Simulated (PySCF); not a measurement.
## Quadrupolar nuclei of `C=CC[AsH][SiH3]` in NMR

Species: C3H9AsSi.
Cartesian coordinates in Å at the PBE0-D3(BJ)/def2-SVP level; atoms count from 1:
```xyz
14
C3H9AsSi angstrom
C     -2.1651   -0.5757    0.2296
C     -1.0829    0.1265    0.5754
C     -0.7022    1.4489    0.0166
As     0.8378    1.4424   -1.2632
Si     2.3261    0.0837   -0.0139
H     -2.3716   -1.5536    0.6700
H     -2.8811   -0.1973   -0.5077
H     -0.3975   -0.3006    1.3189
H     -1.5352    1.9057   -0.5384
H     -0.4034    2.1549    0.8083
H      0.3341    0.2646   -2.0917
H      3.6238    0.0158   -0.7515
H      1.8418   -1.3084    0.2323
H      2.5592    0.7512    1.3053
```

Computed at PBE0/pcSseg-1 (PySCF, non-relativistic):

```
atom                    environment  nucleus  spin I  Q (b)  CQ = χzz (MHz)      η
 As4  arsenic bonded to C, Si and H     75As     3/2  0.314         -168.26  0.424
```

Problem. Recover the principal values of the field gradient from CQ = 234.96 MHz × Q × Vzz, η = (Vxx − Vyy)/Vzz and a zero trace.

Solution. The tensor is traceless, so η fixes the two smaller values:

```tsv
atom	Vxx (au)	Vyy (au)	Vzz (au)	Vzz (10²¹ V/m²)
As4	0.657	1.623	-2.281	-22.16
```

Problem. PQ = |CQ|√(1 + η²/3), νQ = 3|CQ|/[2I(2I − 1)], ν0 = |g|·7.62259 MHz/T·B with g(75As) = 0.95965: values at 21.15 T?

Solution. 
```
atom  PQ (MHz)  νQ (MHz)  ν0 (MHz)  νQ/ν0
 As4     173.2     84.13    154.71  0.544
```

For As4: PQ = 168.3 × 1.0295, νQ = 168.3 × 0.5000, ν0 = 7.3150 MHz/T × 21.15 T.

For As4 νQ isn't small against ν0, so the high-field expansions of solid-state NMR fail there at this field.

The couplings are those of the rigid, isolated species; surroundings and motion change them. The calculation is non-relativistic, for arsenic too. These gradients aren't converged with respect to the basis.

One conformer stands for the species.

The PBE0/pcSseg-1 NMR shielding run behind this (14 atoms in its input) took 20 s on one thread of Arm Neoverse V2, with a peak memory of 0.92 GiB. The host was shared, so the time is rough.
